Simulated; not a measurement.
Several settings on one geometry of Al(OMe2)H3 (C₂H₉AlO) (that of the charge 0 singlet, PBE0-D4/def2-SVP). The program on 4 threads of Arm Neoverse N1 on a shared host; times are rough.

```csv
atom,x (Å),y (Å),z (Å)
Al1,0.2012,-0.3483,-1.8035
O2,0.1180,-0.1997,0.1929
C3,-1.1066,-0.4702,0.8567
C4,0.9420,0.7551,0.8433
H5,-1.6280,-1.2387,0.2728
H6,-1.7248,0.4411,0.9130
H7,-0.9010,-0.8475,1.8706
H8,0.4332,1.7318,0.8964
H9,1.1855,0.4025,1.8577
H10,1.8612,0.8455,0.2514
H11,1.7960,-0.3518,-1.9712
H12,-0.5688,1.0033,-2.2122
H13,-0.6079,-1.7230,-1.9678
```

Totals from different functionals, basis sets or treatments of relativity can't be compared as stabilities.

The 6-31G sets use Cartesian d functions. Correlated methods freeze 8 core orbitals.

Scalar relativity in a set contracted without it gives distorted totals.

The spins typed aren't always the lowest for that charge.

**Question.** Give the basis size and estimate the energy, ⟨S²⟩ and time of these runs.

| run | method | charge | state | further keys |
| --- | --- | --- | --- | --- |
| 1 | RKS B3LYP5/aug-cc-pVDZ | 0 | singlet | pseudopotentials: {relativity: scalar}; scf: {omitted_lower_state_checks: [starts]} |
| 2 | UKS r2SCANh/aug-cc-pVDZ | -1 | doublet | – |
| 3 | UKS B2PLYP/6-31++G** | -1 | doublet | fitting: {mean_field: def2-universal-jkfit}; pseudopotentials: {relativity: none}; scf: {omitted_lower_state_checks: [starts]} |
| 4 | RKS B97/6-31G | 0 | singlet | forces asked |

**Answer.** 
| run | functions | energy (Eh) | ⟨S²⟩ | wall time |
| --- | --- | --- | --- | --- |
| 1 | 177 | -399.6112 | – | 4.2 s |
| 2 | 177 | -399.1229 | 0.75 | 43 s |
| 3 | 134 | -398.9393 | 0.75 | 5.5 s |
| 4 | 58 | -399.0863 | – | 3.8 s |
